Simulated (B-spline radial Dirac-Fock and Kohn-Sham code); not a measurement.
**Diagram lines of Md³⁺**

System: Md³⁺, 1s2 2s2 2p6 3s2 3p6 3d10 4s2 4p6 4d10 4f14 5s2 5p6 5d10 5f11 6s2 6p6 7s1 (not the ground configuration).

These are calculated numbers from a radial finite-basis atomic code; the model is Dirac-Fock energy differences between relaxed states, corrected for Breit and QED terms. A line energy is the difference of two single-hole energies; the list is a selection of electric-dipole transitions between resolved j subshells. Electron correlation is not included.

```
 line  energy (eV)  wavelength (Å)
 Kβ2'     144091.8        0.086045
Kβ2''     143694.1        0.086283
  Kβ1     139957.7        0.088587
  Kβ3     138511.3        0.089512
  Kα1     124165.4        0.099854
  Kα2     118083.1         0.10500
  Lγ4      28110.2         0.44106
  Lγ6      27278.9         0.45451
  Lγ3      26968.0         0.45975
  Lγ2      26570.4         0.46663
  Lγ1      26327.5         0.47093
  Lγ5      25407.2         0.48799
  Lβ3      22834.0         0.54298
  Lβ1      22545.7         0.54993
  Lβ4      21387.6         0.57970
  Lβ5      21211.9         0.58450
  Lβ7      20880.1         0.59379
  Lβ2      20315.4         0.61030
 Lβ15      20245.2         0.61241
   Lη      19990.6         0.62021
  Lβ6      19324.9         0.64158
  Lα1      16736.0         0.74082
  Lα2      16463.3         0.75309
   Lℓ      13908.3         0.89144
   Mγ       4523.1          2.7411
  Mζ1       3190.3          3.8863
  Mζ2       3065.3          4.0447
```
